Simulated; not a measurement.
Es11+, 88 electrons, occupied as [Xe] 4f14 5d10 5f5 6s1 6p4 (not the ground configuration). Calculated with a radial shooting solver on a logarithmic mesh with Libxc functionals: scalar-relativistic Kohn-Sham, LDA (Slater exchange, Perdew-Wang correlation), spin-polarised, spherical densities, finite nucleus; open shells are filled with parallel spins first (spin-orbit coupling, left out, can overturn this in heavy ions); Fermi nuclear charge, rms radius 5.85 fm (estimated from 0.836 A^(1/3) + 0.57 fm).

Normalised radial functions P(r) = r R(r), r in bohr:

r         5d down    5f up  6p down
0.000784   0.0000   0.0000   0.0026
0.001037   0.0000   0.0000   0.0041
0.001384   0.0001   0.0000   0.0064
0.001845   0.0002   0.0000   0.0100
0.002442   0.0004   0.0000   0.0153
0.003256   0.0009   0.0000   0.0238
0.004343   0.0019   0.0000   0.0365
0.005747   0.0040   0.0000   0.0545
0.007665   0.0084   0.0001   0.0807
0.01022    0.0172   0.0003   0.1155
0.01353    0.0339   0.0008   0.1564
0.01804    0.0662   0.0021   0.1991
0.02406    0.1234   0.0055   0.2267
0.03184    0.2129   0.0138   0.2139
0.04246    0.3425   0.0335   0.1306
0.05664    0.4859   0.0762  -0.0331
0.07494    0.5684   0.1557  -0.2203
0.09995    0.4742   0.2902  -0.3111
0.1333     0.1039   0.4672  -0.1571
0.1764    -0.4314   0.6143   0.1930
0.2352    -0.7903   0.6089   0.4312
0.3138    -0.5257   0.3188   0.1856
0.4185     0.3440  -0.2407  -0.3929
0.5537     1.1676  -0.8256  -0.6077
0.7385     1.3523  -1.1543  -0.0566
0.985      0.9027  -1.0595   0.7756
1.303      0.3774  -0.6900   1.0728
1.738      0.0884  -0.2958   0.7241
2.318      0.0101  -0.0744   0.2527
3.068      0.0005  -0.0099   0.0433
4.091      0.0000  -0.0005   0.0027

5d down: eigenvalue -317.84 eV, 2 radial nodes at r = 0.141, 0.378 bohr, <r> = 0.734 bohr, 90 % of the charge inside 1.06 bohr. 5f up: eigenvalue -186.27 eV, 1 radial node at r = 0.374 bohr, <r> = 0.909 bohr, 90 % of the charge inside 1.35 bohr. 6p down: eigenvalue -178.77 eV, 4 radial nodes at r = 0.0539, 0.153, 0.346, 0.753 bohr, <r> = 1.33 bohr, 90 % of the charge inside 1.85 bohr.

The calculation behind this took 0.24 s on one thread (processor not recorded).
